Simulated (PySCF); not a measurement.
Molecule: SMILES CS(=O)(=O)c1cccs1, C₅H₆O₂S₂.

Bonds (- single, = double, # triple, : aromatic): C1-S2, S2=O3, S2=O4, S2-C5, C5:C6, C6:C7, C7:C8, C8:S9, S9:C5. C1 carries H10, H11, H12; C6 carries H13; C7 carries H14; C8 carries H15.

Frames of a GFN2-xTB Langevin trajectory at 200 K; GIAO PBE0/pcSseg-1 shieldings in PySCF 2.14, gas phase, non-relativistic; equivalent atoms averaged within each frame.

References, each an isolated molecule treated in the same way: TMS for ¹³C (σref 186.93) and ¹H (σref 31.72); ³³S (σref 503.73) against CS2; H2O for ¹⁷O (σref 336.08). The references are static minima.

Q: How do the shifts (ppm) fluctuate along the trajectory?

A: 
| time (fs) | C5 | C8 | C6 | C7 | C1 | S2 | S9 | O3/O4 | H15 | H13 |
| --- | --- | --- | --- | --- | --- | --- | --- | --- | --- | --- |
| optimised geometry | 155.0 | 141.8 | 136.0 | 130.7 | 52.6 | 281 | 233 | 222.3 | 7.57 | 7.74 |
| 250 | 152.1 | 144.6 | 140.3 | 139.3 | 53.6 | 280 | 245 | 226.4 | 8.24 | 7.90 |
| 425 | 153.3 | 137.6 | 137.6 | 132.8 | 47.6 | 304 | 199 | 249.5 | 7.11 | 8.61 |
| 625 | 151.7 | 140.2 | 136.3 | 133.2 | 56.6 | 288 | 242 | 237.1 | 7.52 | 7.98 |
| 800 | 157.5 | 135.9 | 135.2 | 132.4 | 52.8 | 292 | 200 | 239.0 | 7.76 | 8.13 |
| 1000 | 161.4 | 138.9 | 133.2 | 125.5 | 50.5 | 268 | 247 | 224.7 | 6.88 | 7.83 |
| mean of frames | 155.2 | 139.4 | 136.5 | 132.7 | 52.2 | 287 | 227 | 235.4 | 7.50 | 8.09 |
| standard deviation | 4.2 | 3.3 | 2.6 | 4.9 | 3.4 | 14 | 25 | 10.1 | 0.54 | 0.31 |

5 frames give an uncertainty of the mean of about the standard deviation over 2.2 at best, since frames this close in time may not be independent; classical motion lacks zero-point vibration, and the reference would need the same averaging.

Cost: 6 timed runs behind this (PBE0/pcSseg-1 NMR shielding; inputs of 15 atoms) took 29 to 41 s of wall time each (median 29 s), on one thread of Arm Neoverse V1 (where recorded). Some hosts were shared, so the times are rough.
